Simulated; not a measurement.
Reaction (adduct formation): `CBC` + H₂S → `C[BH-](C)[SH2+]`

Computed with an electronic-structure code on PBE0-D4/def2-TZVP structures; ΔE is electronic, products minus reactants. CBS: MP2 limit from def2 TZ/QZ plus the TZ coupled-cluster correction, frozen cores. This one scheme is used for every species. Functionals use def2-TZVPP. B3LYP here is the variant with VWN-RPA as its local correlation; programs differ in this. HSE06 is defined as in plane-wave codes. One conformer a species, not always the lowest.

`CBC`:

Cartesian coordinates in Å:
```
C -0.465 -0.740 -1.070
B 0.393 -0.374 0.178
C 0.234 0.959 0.968
H -1.220 -1.456 -0.709
H 0.091 -1.279 -1.842
H -1.009 0.095 -1.519
H 1.223 -1.163 0.550
H 0.375 0.851 2.046
H -0.688 1.509 0.766
H 1.067 1.599 0.633
```

H₂S:

Z-matrix (Å, degrees):
```
S
H 1 1.341
H 1 1.341 2 92.3
```

`C[BH-](C)[SH2+]`:

```xyz
13

C    -0.196    1.325   -0.878
B    -0.213    0.335    0.381
C    -0.894   -1.096    0.182
S     1.813    0.004    0.739
H     0.379    2.243   -0.727
H     0.161    0.852   -1.801
H    -1.228    1.635   -1.074
H    -0.436    0.876    1.448
H    -1.971   -0.949    0.040
H    -0.787   -1.771    1.038
H    -0.536   -1.625   -0.710
H     1.756   -1.002    1.629
H     2.150   -0.826   -0.267
```

| level | ΔE (kJ/mol) | difference from CCSD(T)/CBS |
| --- | --- | --- |
| LDA (SPW92) | -61.3 | -43.6 |
| revPBE-D4 | -34.7 | -17.0 |
| BLYP-D4 | -16.1 | 1.6 |
| r2SCAN-D4 | -24.6 | -6.9 |
| B97M-V | -9.3 | 8.4 |
| PBE0-D4 | -29.3 | -11.6 |
| B3LYP-D4 | -13.4 | 4.3 |
| r2SCANh-D4 | -23.8 | -6.1 |
| r2SCAN0-D4 | -23.1 | -5.4 |
| BHLYP-D4 | -7.4 | 10.3 |
| CAM-B3LYP-D4 | -11.6 | 6.1 |
| ωB97X-V | -16.0 | 1.7 |
| B2PLYP | -6.1 | 11.6 |
| PBE-QIDH | -23.7 | -6.0 |
| PBE | -23.3 | -5.6 |
| revPBE | -5.2 | 12.5 |
| BLYP | 7.6 | 25.3 |
| r2SCAN | -21.7 | -4.0 |
| PBE0 | -19.7 | -2.0 |
| B3LYP | 4.4 | 22.1 |
| r2SCANh | -20.8 | -3.1 |
| r2SCAN0 | -19.7 | -2.0 |
| HSE06 | -20.2 | -2.5 |
| BHLYP | 6.4 | 24.1 |
| LC-ωPBE | -14.9 | 2.8 |
| RPA@PBE/def2-TZVPP | -14.2 | 3.5 |
| HF/def2-SVP | 32.5 | 50.2 |
| MP2/def2-SVP | -27.8 | -10.1 |
| CCSD/def2-SVP | -16.5 | 1.2 |
| CCSD(T)/def2-SVP | -23.4 | -5.7 |
| HF/def2-TZVPP | 39.5 | 57.2 |
| MP2/def2-TZVPP | -25.7 | -8.0 |
| SCS-MP2/def2-TZVPP | -13.6 | 4.1 |
| CCSD/def2-TZVPP | -8.8 | 8.9 |
| CCSD(T)/def2-TZVPP | -17.5 | 0.2 |
| HF/def2-QZVPP | 40.7 | 58.4 |
| MP2/def2-QZVPP | -25.3 | -7.6 |
| HF/CBS(def2) | 40.9 | 58.6 |
| MP2/CBS(def2) | -25.8 | -8.1 |
| CCSD/CBS(def2) | -9.0 | 8.7 |
| CCSD(T)/CBS | -17.7 | 0 |

Largest T1 diagnostic among the species: 0.010.

The D4 term adds −17.8 kJ/mol with B3LYP and −9.6 kJ/mol with PBE0; it sums over pairs of atoms, weighted by their polarisabilities, and B3LYP, whose exchange is more repulsive, gets the larger term. From PBE to PBE0 (25 % exact exchange), in def2-TZVPP and without D4, ΔE moves by +3.6 kJ/mol.

CCSD(T)/CBS has its own doubt, a few kJ/mol and more with outer-core shells, so smaller differences from it don't rank the levels.

Wall times of runs on species here (3 to 13 atoms): revPBE-D4/def2-TZVPP single point (3 runs), 0.15 to 2.7 s each on 2 to 4 threads; CCSD(T)/def2-SVP single point (3 runs), 0.15 to 3.4 s each on 2 to 4 threads; BHLYP-D4/def2-TZVPP single point (3 runs), 2.6 to 75 s each on 2 to 4 threads; r2SCANh-D4/def2-TZVPP single point (3 runs), 0.4 to 4.8 s each on 2 to 4 threads; CCSD(T)/def2-QZVPP single point, 8 s on 2 threads; PBE0-D4/def2-TZVP vibrational analysis (3 runs), 2.9 s to 2 min each on 2 to 4 threads. The processor was Arm Neoverse V2 (where recorded). Some hosts were shared, and the program was a development build.
